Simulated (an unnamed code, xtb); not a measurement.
## Relative energy of two isomers of C2H4FIn

Structure a is `FC[CH2][In]`, a singlet and structure b is `C=[CH][InH][F]`, a singlet. Both are isolated molecules in the gas phase, relaxed with B3LYP-D3(BJ)/def2-SVP; the shapes shown needn't be the lowest conformers.

a (Å):

```yaml
atoms:
  - { symbol: C, position_ang: [-0.0321, 2.0749, 1.6578] }
  - { symbol: C, position_ang: [0.7951, 1.1817, 2.5227] }
  - { symbol: F, position_ang: [-0.3810, 1.3907, 0.4221] }
  - { symbol: In, position_ang: [0.9532, -0.7839, 1.2224] }
  - { symbol: H, position_ang: [-1.0041, 2.3544, 2.0938] }
  - { symbol: H, position_ang: [0.4853, 2.9876, 1.3225] }
  - { symbol: H, position_ang: [0.3195, 0.9435, 3.4874] }
  - { symbol: H, position_ang: [1.8067, 1.5732, 2.7154] }
```

b (Å):

```yaml
atoms:
  - { symbol: C, position_ang: [-0.2788, 2.9153, -0.0353] }
  - { symbol: C, position_ang: [0.9479, 2.3767, -0.0632] }
  - { symbol: F, position_ang: [3.2577, -0.1155, 0.1812] }
  - { symbol: In, position_ang: [1.3250, 0.3014, 0.3115] }
  - { symbol: H, position_ang: [-1.1800, 2.3299, 0.1821] }
  - { symbol: H, position_ang: [-0.4479, 3.9825, -0.2307] }
  - { symbol: H, position_ang: [1.8081, 3.0190, -0.2875] }
  - { symbol: H, position_ang: [0.3935, -1.0945, 0.6947] }
```

Energies in hartree; the thermal terms are from B3LYP-D3(BJ)/def2-SVP harmonic frequencies (ideal gas, rigid rotor, one conformer each, 298.15 K, 1 atm) and include the zero-point energy:

```
                              a           b
E, CCSD(T)/def2-SVP  −367.151218  −367.143372
    E, MP2/def2-SVP  −367.095250  −367.091931
  E, MP2/def2-TZVPP  −367.644233  −367.639098
  zero-point energy     0.055280     0.048736
       H(298 K) − E     0.061603     0.055888
       G(298 K) − E     0.024665     0.017455
```

Task: Correct the CCSD(T) difference for the basis set by the MP2 change, then work out ΔE, ΔE₀, ΔH and ΔG for a → b in kJ/mol (1 Eh = 2625.50 kJ/mol) and the equilibrium ratio [b]/[a].

Result: 1. Differences b − a: CCSD(T) +0.007846, MP2 in the small set +0.003319, MP2 in the large set +0.005135 Eh.
2. ΔE = +0.007846 + (+0.005135 − (+0.003319)) = +0.009662 Eh = +25.37 kJ/mol.
3. ΔE₀ = ΔE + ΔZPE = +0.009662 + (−0.006544) Eh = +8.19 kJ/mol.
4. ΔH = ΔE + (−0.005715) Eh = +10.36 kJ/mol.
5. ΔG = ΔE + (−0.007210) Eh = +6.44 kJ/mol, so ΔS = (ΔH − ΔG)/T = +13.2 J/(mol K).
6. kT = 0.9442 mEh, so K = [b]/[a] = exp(−ΔG/kT) = exp(−2.60) ≈ 0.075.

Structure a is favoured at this temperature. An error of 4 kJ/mol in ΔG would change K by a factor of 5. Mirror images and further conformers aren't counted.

As drawn, b has 1 C=C, 1 F–In, 1 In–H in place of 1 C–F, 1 C–C, 1 C–H.

Other levels gave ΔE = +100.0 (GFN2-xTB); +14.5 (HF/STO-3G, GFN2-xTB geometries); +42.5 (r2SCAN-D4/def2-SVP, GFN2-xTB geometries); +55.4 (B3LYP-D3(BJ)/def2-SVP); +24.0 (HF/def2-SVP); +8.7 (MP2/def2-SVP); +20.6 (CCSD(T)/def2-SVP) kJ/mol. The correlated steps freeze 7 core orbitals; the filled d shell of In is correlated, in a basis made for valence electrons. Atoms past krypton carry core potentials in the def2 sets, without spin–orbit terms. Programs: unnamed code, xtb 6.7.1.

Wall times with 8 atoms in the input: unnamed code (12 runs), 0.62 s to 2.5 min each. They ran on one thread of Arm Neoverse V1. Each time covers all that its run computed. The hosts were shared, and the unnamed code was a development build.
